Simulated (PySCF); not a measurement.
Zero-point energy (kcal/mol) of eight silicon and germanium compounds: PBE-D3(BJ) beside B3LYP-D3(BJ), computed with PySCF for isolated molecules in the bases named; differences from unrounded values. The eight are the first of their class met in an unordered collection, after screening for sound electronic states; none was chosen by its value. Each level has its own optimised geometry.

| molecule | basis | B3LYP-D3(BJ) | PBE-D3(BJ) | difference |
|---|---|---|---|---|
| C2H8O3Si, SMILES C([SiH](O)O)OC | def2-SVP | 67.47 | 65.58 | -1.89 |
| C4H7ClSi, SMILES C#C[Si](C)(C)Cl | def2-SVP | 59.46 | 57.92 | -1.54 |
| C₂H₉FOSi₂, SMILES CO[Si@H](F)[SiH2]C | def2-SVP | 67.88 | 65.98 | -1.91 |
| CH7NOSi, SMILES N[Si@H](O)C | def2-SVP | 53.47 | 52.18 | -1.29 |
| C3H5ClOSi, SMILES Cl[Si@@H]1CC=CO1 | def2-SVP | 47.27 | 45.89 | -1.38 |
| Cl2FHSSi, SMILES Cl[Si](F)(S)Cl | def2-SVP | 10.33 | 10.06 | -0.27 |
| Si(H)(Me)2(NH2) (C2H9NSi), SMILES C[SiH](C)N | def2-SVP | 67.29 | 65.71 | -1.58 |
| Ge(Cl)3(SH) (Cl₃GeHS), SMILES [SH][Ge]([Cl])([Cl])[Cl] | def2-SVP | 8.50 | 8.27 | -0.22 |

PBE-D3(BJ) lies below B3LYP-D3(BJ) in 8 and above it in 0 of the eight; the mean signed difference is -1.26 and the largest -1.91 kcal/mol.
